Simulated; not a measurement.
Exchange energies: the exact (Fock) value of the Kohn-Sham orbitals and density-functional approximations, as 100 (|E| - |E exact|)/|E exact|, negative where the magnitude is too small. Species: Ir4+ [Xe] 4f14 5d5; Cn [Rn] 5f14 6d10 7s2; Li+ [He]. Method: non-relativistic Kohn-Sham, PBE, spin-polarised, spherical densities, point nucleus; computed with a radial shooting solver on a logarithmic mesh with Libxc functionals. Every spin shell is full or empty, so the densities are truly spherical. Functionals are evaluated on that one density, not self-consistently.

| functional | Ir4+ | Cn | Li+ |
|---|---|---|---|
| exact (hartree) | -322.669 | -595.266 | -1.63932 |
| LDA | -3.84 | -3.28 | -13.90 |
| revPBE | -0.21 | -0.29 | +0.11 |
| RPBE | -0.18 | -0.26 | +0.35 |
| PW91 | +0.09 | +0.01 | -1.06 |
| PW86 | -0.33 | -0.52 | +0.49 |
| AM05 | -3.63 | -3.14 | -10.67 |
| SOGGA | -1.80 | -1.60 | -5.99 |
| B86b | +0.05 | -0.06 | -0.40 |
| EV93 | -0.45 | -0.62 | +4.64 |
| SCAN | +0.10 | -0.06 | +0.37 |
| MS2 | -0.63 | -0.71 | +0.50 |
| Tao-Mo | -0.79 | -0.84 | +0.51 |
| TASK | -1.81 | -1.62 | +0.37 |

Timing: 3 timed runs behind this took 0.12 to 0.55 s of wall time each, on one thread (processor not recorded).
